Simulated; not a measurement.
Input (RPA@PBE/cc-pV(Q+d)Z):
A basis named .json is the Basis Set Exchange file of that set.

Input:
```yaml
crystal:
  periodic: [false, false, false]
  atoms:
    - {symbol: O, position_ang: [-0.35430591, 1.36020506, 0.13305980]}
    - {symbol: S, position_ang: [-0.23161050, -0.04337790, -0.35678804]}
    - {symbol: O, position_ang: [-0.87606018, -1.00492282, 0.56807944]}
    - {symbol: O, position_ang: [1.48814623, -0.30474803, -0.07230899]}
    - {symbol: H, position_ang: [1.64352704, 0.28977270, 0.67796676]}
basis:
  gaussian:
    orbitals: cc-pV_Q+d_Z.json
hamiltonian:
  xc: pbe
total_charge: -1
magnetization: {spin_polarized: false}
correlation: {method: rpa, electrons: outside_noble_gas}
```

End of the output:

```
integrals: 0.69 GiB planned
1595 factors; integrals over basis functions are off by at most 9.2e-4 eV
mean field: 1.60 GiB planned
mean field evaluation 1: about -16981.1246 eV, gradient 6.2e1 eV
mean field evaluation 2: about -16981.1236 eV, gradient 6.2e1 eV
mean field evaluation 4: about -16986.5058 eV, gradient 2.1e1 eV
mean field evaluation 8: about -16987.2744 eV, gradient 4.1e-1 eV
mean field evaluation 16: about -16987.2744 eV, gradient 2.4e-4 eV
mean field -16987.27438182 eV, -624.2708191437 hartree, gradient 5.4e-6 eV, S^2 0.000000; 0 other end points of the search recorded, 0 dependent functions left out
8 core orbitals not correlated
reference -16946.61782618 eV, -622.7767182819 hartree; 13, 13 occupied and 238, 238 virtual orbitals, 1595 factors
Total energy: -16987.98577139 eV, -624.2969622283 hartree
```
